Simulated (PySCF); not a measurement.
RuCp(CO)2Cl, C₇H₅ClO₂Ru (singlet state).
Bonds: Ru1–C2, Ru1–C3, Ru1–C4, Ru1–C5, Ru1–C6, Ru1–C12, Ru1–C14, Ru1–Cl16, C2–C3, C2–C6, C3–C4, C4–C5, C5–C6, C12–O13, C14–O15. Hydrogens: H7 on C2; H8 on C3; H9 on C4; H10 on C5; H11 on C6.

The closed-shell ground state was solved at several levels (PySCF, density fitting, gas phase). Isolated species at its PBE0-D3(BJ)/def2-SVP geometry, gas phase. Atoms past krypton carry effective core potentials; spin–orbit coupling is left out.

```tsv
level	basis functions	HOMO (eV)	LUMO (eV)	gap (eV)	dipole (D)
B3LYP/pcSseg-1 (def2-TZVP on Ru)	242	-6.37	-1.88	4.49	5.85
PBE0/pcSseg-1 (def2-TZVP on Ru)	242	-6.62	-1.67	4.95	5.89
```

(1) What might PBE0/def2-SVPD (287 basis functions) give for the same quantities?

(2) How far do the dipole and the HOMO energy spread over the levels?

Results:

(1) HOMO -6.68 eV, LUMO -1.74 eV, gap 4.94 eV, dipole 5.99 D.

(2) The dipole runs from 5.85 to 5.99 D (mean 5.91 D) and the HOMO from -6.68 to -6.37 eV.

Wall times with 16 atoms in the input: B3LYP/pcSseg-1 Ru:def2-TZVP NMR shielding, 3 min; PBE0/pcSseg-1 Ru:def2-TZVP NMR shielding, 4 min; TDDFT PBE0/def2-SVPD, 28 min. They ran on one thread of Intel Xeon at 2.5 GHz. Each time covers all that its run computed. The hosts were shared, so the times are rough.
